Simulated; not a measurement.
The structure below was handed to an optimiser as a first guess. AlI2, start shape: linear.

```xyz
3

Al     0.0000     0.0000     0.0000
I      0.0000     0.0000     2.6947
I      0.0000     0.0000    -2.6947
```
Charge 0, spin multiplicity 2.

The numbers are results of PBE0/def2-TZVP with def2 ECPs, unrestricted, not measurements.

After 4 energy evaluations the energy has fallen by 0.098 eV and the intended bonds are there, in a shape that is linear. The end point (D∞h): saddle of order 2, 159i, 159i cm⁻¹. The lowest imaginary mode moves mainly Al1. The symmetry of the start probably held the run here.
Pushed off the saddle, the structure relaxes by a further 0.58 eV and now the bonds are those of the previous point, in a shape that is bent, 120° (now against before: Al–I 2.49 against 2.57 Å; sorted bond angles differing by up to 60°). The end point (C2v): minimum.

Final geometry:
Distances (Å): Al1–I2 2.494, Al1–I3 2.494; angles (°): I2–Al1–I3 120.2.

At the end point <S²> = 0.75. Spin–orbit coupling is left out, which matters for heavy atoms. Bonds are judged by distance (1.2 times the sum of covalent radii, 1.32 for bridging hydrogen, 1.5 where pieces are held stiffly; atoms across a flat four-ring of two O, N, S or halogen bridges, and doubly bridged s-block atoms, are not joined).
